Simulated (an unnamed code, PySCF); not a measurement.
Reaction R1 + R2 → P1 + P2, each structure at its B3LYP-D3(BJ)/def2-SVP stationary point, reached from a drawn start (curvature not checked).
P1: C8H8 (SMILES C=Cc1ccccc1), charge 0, multiplicity 1.
R1: C2H4 (SMILES C=C), charge 0, multiplicity 1.
R2: C6H6 (SMILES c1ccccc1), charge 0, multiplicity 1.
P2: H2 (SMILES [H][H]), charge 0, multiplicity 1.

P less R. No zero-point or thermal terms. One arrangement of each flexible species, with no search for the lowest.

Cores are frozen in the correlated methods. CBS: X⁻³ extrapolation of the correlation energy, Hartree–Fock from the larger set.

Run with the unnamed code; PySCF for the D3/D4 terms. Each number belongs to the level named beside it.

PBE/def2-TZVPP gives 7.28 kcal/mol for the reaction energy.

Where do these levels fall relative to PBE: PBE-D3(BJ)/def2-TZVPP, r2SCAN/def2-TZVPP, PBE0/def2-TZVPP, wB97M-V/def2-TZVPP, MP2/CBS(cc-pVTZ, cc-pVQZ), MP2/CBS(cc-pVTZ, cc-pVQZ) + ΔCCSD(T)/cc-pVDZ.

PBE-D3(BJ)/def2-TZVPP -1.82; r2SCAN/def2-TZVPP -0.74; PBE0/def2-TZVPP 1.17; wB97M-V/def2-TZVPP 1.15; MP2/CBS(cc-pVTZ, cc-pVQZ) -2.39; MP2/CBS(cc-pVTZ, cc-pVQZ) + ΔCCSD(T)/cc-pVDZ 0.00 kcal/mol. Of these six shifts from PBE, two are positive, three are negative and one is zero to the digits shown; the widest gap is to MP2/CBS(cc-pVTZ, cc-pVQZ).
